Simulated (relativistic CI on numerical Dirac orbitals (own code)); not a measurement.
**Radial parameters of Lv⁶⁵⁺**

Calculated at this level of theory: Dirac-Coulomb-Breit CI, KLI orbitals optimised for each configuration, model QED (radiative potential, 1s self-energy scaled to tabulated hydrogen-like ionisation energies up to Z = 110 and extrapolated), unscaled Slater integrals (own radial code, finite nucleus).

Slater integrals F^k, G^k are unscaled and averaged over j, outside the closed core [Ar] 3d10 4p6 4d10; ζ comes from projecting the Hamiltonian with its Breit term on Σ l·s of the shell.

- 4s2.4f5: F^2(4f,4f) = 497150, F^4(4f,4f) = 326990, F^6(4f,4f) = 240120, ζ(4f) = 121520 cm⁻¹; <r>(4f) = 0.2154, <r^2>(4f) = 0.05248 (bohr units).
- 4s2.4f4.5s: F^2(4f,4f) = 499360, F^4(4f,4f) = 328530, F^6(4f,4f) = 241280, ζ(4f) = 122810, G^3(4f,5s) = 71592 cm⁻¹; <r>(4f) = 0.2145, <r^2>(4f) = 0.05207, <r>(5s) = 0.3666, <r^2>(5s) = 0.1507 (bohr units).
- 4s2.4f3.5s2: F^2(4f,4f) = 501680, F^4(4f,4f) = 330140, F^6(4f,4f) = 242490, ζ(4f) = 124120 cm⁻¹; <r>(4f) = 0.2137, <r^2>(4f) = 0.05164 (bohr units).

Averages of the first 8 configurations, taken without configuration mixing, which lowers the lowest level and can move excited configurations by several eV; other configurations of the list can lie among them:

```tsv
Configuration	Parity	States	Average energy above the lowest level (eV)
4s2.4f5	odd	2002	163.4
4s2.4f4.5s	even	2002	880.8
4s2.4f3.5s2	odd	364	1618.3
4s2.4f4.5p	odd	6006	1285.7
4s2.4f3.5s.5p	even	4368	2018.3
4s.4f6	even	6006	2506.9
4s2.4f3.5p2	odd	5460	2429.3
4s2.4f4.6s	even	2002	2217.2
```

The run behind this took 1.8 s of wall time on one thread (processor not recorded).
